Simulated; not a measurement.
A nudged elastic band was laid between two geometries of C2H6AlCl + H2 (12 atoms, charge 0, multiplicity 1).

The calculation used RKS revPBE/def2-SVP.

```json
{
  "movable images": "4",
  "climbing image": "no",
  "spring": "5.0 eV/Å²",
  "optimiser": "quadratic models (default)",
  "start path": "through a guess of the saddle point",
  "force threshold": "0.05 eV/Å",
  "iteration limit": "60",
  "end points": "relaxed"
}
```

First end point:

```xyz
12
Properties=species:S:1:pos:R:3
Al 0.025 0.897 -0.595
H -0.008 -0.408 2.123
C 1.762 0.046 -0.963
H 1.705 -1.063 -0.930
H 2.111 0.321 -1.984
H 2.550 0.378 -0.256
C -1.740 0.108 -0.970
H -1.745 -0.995 -0.831
H -2.542 0.545 -0.339
H -2.024 0.298 -2.030
Cl 0.063 2.917 0.142
H 0.004 0.337 2.299
```

Last end point:

```xyz
12
Properties=species:S:1:pos:R:3
Al 0.016 0.919 -0.608
H 0.028 -0.498 2.310
C 1.747 0.080 -1.025
H 1.691 -1.029 -1.009
H 2.073 0.369 -2.049
H 2.551 0.401 -0.330
C -1.743 0.133 -1.014
H -1.849 -0.870 -0.544
H -2.588 0.763 -0.671
H -1.860 -0.023 -2.110
Cl 0.060 2.878 0.277
H 0.034 0.257 2.439
```

(1) What changes between the two ends?

(2) Give the energies along the band, and the barrier.

(3) What is the geometry of the highest image?

## Answers

(1) No bond is made or broken.

(2) It converged. The highest image is number 2 of 0 to 5, 0.5 kJ/mol above the ends, which have the same energy within 2 meV. The top lies less than 8 meV above the higher end, about what the thresholds resolve: the motion is nearly free. No image climbed, so the highest image needn't sit at the top of the path.

```json
{"image": "0", "path coordinate (Å)": "0.00", "energy (kJ/mol)": "0.0"}
{"image": "1", "path coordinate (Å)": "0.30", "energy (kJ/mol)": "0.1"}
{"image": "2", "path coordinate (Å)": "0.60", "energy (kJ/mol)": "0.5"}
{"image": "3", "path coordinate (Å)": "0.90", "energy (kJ/mol)": "0.4"}
{"image": "4", "path coordinate (Å)": "1.20", "energy (kJ/mol)": "0.3"}
{"image": "5", "path coordinate (Å)": "1.50", "energy (kJ/mol)": "0.2"}
```

(3) 
```xyz
12
Properties=species:S:1:pos:R:3
Al 0.023 0.873 -0.457
H 0.001 -0.398 1.806
C 1.749 0.052 -0.929
H 1.706 -1.058 -0.896
H 2.031 0.329 -1.969
H 2.576 0.388 -0.270
C -1.735 0.122 -0.927
H -1.799 -0.959 -0.674
H -2.573 0.645 -0.422
H -1.909 0.199 -2.023
Cl 0.072 2.850 0.404
H 0.019 0.338 2.024
```

Time of the run: 55 s on 2 threads of Arm Neoverse V2 (shared host), peak memory 0.14 GiB.
